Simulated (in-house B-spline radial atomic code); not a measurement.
**The francium ion Fr²¹⁺: [Kr] 4d10 4f14 5s2 5p4**

Computed with a B-spline radial code for spherical atoms: Dirac-Kohn-Sham LDA PW92, spherical fractional occupations, Fermi nucleus of rms radius 5.6951 fm.

Z_r = [3n² - l(l+1)]/(2<r>); Z_e = n√(-2ε); the last column is Slater's effective charge. Values are occupation-weighted means over j. An effective charge above Z reflects the relativistic contraction of the inner shells.

| shell | electrons | ε (eV) | <r> (bohr) | Z_r | Z_e | Slater |
| --- | --- | --- | --- | --- | --- | --- |
| 1s | 2 | -101530 | 0.01481 | 101.25 | 86.38 | 86.70 |
| 2s | 2 | -18963 | 0.06151 | 97.54 | 74.67 | 82.85 |
| 2p | 6 | -16351 | 0.05648 | 88.52 | 69.33 | 82.85 |
| 3s | 2 | -5039.3 | 0.1599 | 84.44 | 57.74 | 75.75 |
| 3p | 6 | -4289.7 | 0.1621 | 77.14 | 53.27 | 75.75 |
| 3d | 10 | -3481.1 | 0.1482 | 70.84 | 47.99 | 65.85 |
| 4s | 2 | -1574.4 | 0.3488 | 68.80 | 43.03 | 59.25 |
| 4p | 6 | -1323.9 | 0.371 | 61.99 | 39.46 | 59.25 |
| 4d | 10 | -1024.4 | 0.3873 | 54.21 | 34.71 | 47.85 |
| 4f | 14 | -713.46 | 0.3868 | 46.53 | 28.97 | 36.45 |
| 5s | 2 | -658.53 | 0.7037 | 53.29 | 34.79 | 30.05 |
| 5p | 4 | -572.97 | 0.7629 | 47.84 | 32.45 | 30.05 |

The least bound orbital is 5p3/2 at -557.7 eV, and it is also the most diffuse (<r> = 0.7816 bohr).

Spin-orbit splittings of the orbital energies (j = l + 1/2 above j = l - 1/2 when positive): 2p 2907 eV, 3p 660.6 eV, 3d 138 eV, 4p 169.2 eV, 4d 31.82 eV, 4f 8.006 eV, 5p 45.94 eV.

For the 1s electron the small component carries 11.2 % of the norm, the zero-frequency Breit interaction raises the level by 420.2 eV, self-energy by 279.9 eV, and vacuum polarisation lowers it by 64.45 eV.

Timing: the run behind this took 1.7 s on one thread (processor not recorded).
